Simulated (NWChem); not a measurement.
```tsv
	SMILES	formula	geometry optimised at
A	[NH2][Sn][I]	SnNH2I, singlet	PBE0/def2-SVP
B	[SiH3]N=C=O	CH3NOSi	PBE-D3(BJ)/def2-SVP
C	CN[Si](Cl)(Cl)Cl	CH4Cl3NSi	PBE0/def2-SVP
D	[PbH][Cl]	PbHCl, singlet	PBE0/def2-SVP
```

Question: Rank by static isotropic polarisability, lowest first, as NWChem gives it at PBE/def2-SVPD; def2 core potentials past Kr. Flexible species stand in one conformer each, which need not be the lowest.

Answer: B (52.4 bohr³), D (62.8 bohr³), C (88.6 bohr³), A (95.7 bohr³)
